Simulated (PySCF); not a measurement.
Spectra and structures to be paired. Theory: PySCF, TDDFT CAM-B3LYP/def2-SVPD, vertical, gas phase, core orbitals frozen in the response. Geometries: GFN2-xTB; one conformer of each isolated species. Triplets are in the Tamm–Dancoff approximation.

A. `C[C@@H]([SiH3])[Si@@H](F)CCl`
B. `CC#CC(S)C#CC`
C. `CC(C)C=O`
D. `CC(C)/C=P\P`
E. `CC#C[Si](C)(C)P`

Lowest singlet levels (six at most, fewer where fewer were computed) with oscillator strengths:

1. 5.06 eV (f 0.004); 5.93 eV (f 0.035); 6.01 eV (f 0.008); 6.14 eV (f 0.048); 6.46 eV (f 0.028); 6.53 eV (f 0.035); T1 4.46 eV
2. 4.06 eV (f 0.010); 5.22 eV (f 0.238); 6.05 eV (f 0.110); 6.11 eV (f 0.016); 6.28 eV (f 0.002); 6.55 eV (f 0.037); T1 2.71 eV
3. 6.01 eV (f 0.000); 6.19 eV (f 0.051); 6.22 eV (f 0.003); 6.55 eV (f 0.012); 6.56 eV (f 0.005); 7.11 eV (f 0.499); T1 5.00 eV
4. 6.77 eV (f 0.007); 7.26 eV (f 0.004); 7.48 eV (f 0.039); 7.64 eV (f 0.010); 7.92 eV (f 0.042); 8.10 eV (f 0.013); T1 6.14 eV
5. 4.30 eV (f 0.000); 7.40 eV (f 0.009); 7.93 eV (f 0.052); 8.16 eV (f 0.004); 8.19 eV (f 0.047); 8.36 eV (f 0.004); T1 3.70 eV

Problem. Match each spectrum to its molecule.

Solution. 1 = B, 2 = D, 3 = E, 4 = A, 5 = C.
- A: S1 at 6.77 eV, HOMO→LUMO (69%), HOMO-1→LUMO (8%); Löwdin shares by element: HOMO carbon 33% or more, chlorine 32%, silicon 11% or more (atoms not listed hold the other 23%); LUMO chlorine 24%, silicon 18% or more, carbon 11% or more, fluorine 9% (atoms not listed hold the other 37%); HOMO -9.49 and LUMO 0.76 eV.
- B: S1 at 5.06 eV, HOMO→LUMO (75%); Löwdin shares by element: HOMO sulfur 66%, carbon 25% or more; LUMO sulfur 49%, carbon 27% or more (atoms not listed hold the other 24%); HOMO -8.18 and LUMO 0.69 eV.
- C: S1 at 4.30 eV, HOMO→LUMO (96%); S1 has the pattern of n→π* at C=O; HOMO -8.86 and LUMO 0.46 eV.
- D: S1 at 4.06 eV, HOMO→LUMO (78%), HOMO-1→LUMO (20%); Löwdin shares by element: HOMO phosphorus 70%, carbon 16% or more; LUMO phosphorus 51%, carbon 33% or more (atoms not listed hold the other 16%); HOMO -7.95 and LUMO -0.46 eV.
- E: S1 at 6.01 eV, HOMO-1→LUMO+1 (30%), HOMO→LUMO+2 (22%), HOMO-1→LUMO (12%); Löwdin shares by element: HOMO phosphorus 48%, carbon 28% or more, silicon 8% (atoms not listed hold the other 16%); LUMO carbon 21% or more, silicon 15%, phosphorus 11% (atoms not listed hold the other 53%); HOMO -8.20 and LUMO 0.98 eV; point group Cs, 1 of its 6 listed states under f = 0.0005.

Time and hardware: 5 timed runs behind this (TDDFT CAM-B3LYP/def2-SVPD; inputs of 13 to 18 atoms) took 14 s to 1.9 min of wall time each (median 91 s), on one thread of Arm Neoverse N1 or Intel Xeon Platinum 8488C (where recorded). Some hosts were shared with other jobs, which can slow a run.
